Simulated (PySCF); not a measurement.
Geometries of 2 isomers of C6H9Br, from PySCF 2.14.0, PBE0-D3(BJ)/def2-SVP geometry optimisation, gas phase. One conformer each, no zero-point energy, no frequencies.

Question: Which isomer lies lower at this level?
A.
```xyz
16
angstrom
C     -1.353   -1.043   -0.130
C     -1.090    0.268   -0.217
Br    -2.476    1.464    0.309
C      0.174    0.859   -0.693
C      0.331    2.179   -0.876
C      1.323   -0.091   -0.945
C      2.001   -0.581    0.332
H     -2.316   -1.409    0.226
H     -0.601   -1.780   -0.419
H     -0.471    2.890   -0.672
H      1.282    2.575   -1.241
H      0.978   -0.950   -1.543
H      2.062    0.432   -1.571
H      2.409    0.266    0.904
H      1.300   -1.115    0.990
H      2.831   -1.264    0.098
```
B.
```xyz
16
angstrom
Br     0.674   -2.507   -0.488
C      0.507   -0.568   -0.664
C      1.030    0.217    0.565
C     -0.254    0.977    0.916
C     -0.745    1.426   -0.478
C     -0.944   -0.097   -0.680
C     -1.324   -0.133    0.817
H      1.038   -0.336   -1.595
H      1.864    0.883    0.299
H      1.366   -0.449    1.371
H     -0.208    1.667    1.769
H     -0.039    1.956   -1.139
H     -1.703    1.964   -0.442
H     -1.587   -0.510   -1.467
H     -1.163   -1.074    1.366
H     -2.341    0.244    0.993
```

Answer: B. That is `Br[C@@H]1C[C@H]2C[C@@H]1C2`, 13.9 kcal/mol below the other.

```json
{"SMILES": "Br[C@@H]1C[C@H]2C[C@@H]1C2", "atoms numbered as above": "[Br:1][C@@H:2]1[CH2:3][C@H:4]2[CH2:5][C@@H:6]1[CH2:7]2", "E (Eh)": "-2807.14293", "relative (kcal/mol)": "0.0", "relative (kJ/mol)": "0.0", "dipole (D)": "2.18"}
{"SMILES": "C=C(Br)C(=C)CC", "atoms numbered as above": "[CH2:1]=[C:2]([Br:3])[C:4](=[CH2:5])[CH2:6][CH3:7]", "E (Eh)": "-2807.12070", "relative (kcal/mol)": "13.9", "relative (kJ/mol)": "58.4", "dipole (D)": "1.74"}
```

As drawn, the lower has a four-membered ring, which the higher lacks; the higher has a C=C bond outside aromatic rings, which the lower lacks.

Timing: of two timed runs behind this (PBE0-D3(BJ)/def2-SVP geometry optimisation; inputs of 16 atoms), the shorter took 98 s of wall time and the longer 2.7 min, on one thread of Intel Xeon Platinum 8259CL (where recorded). Some hosts were shared, so the times are rough.
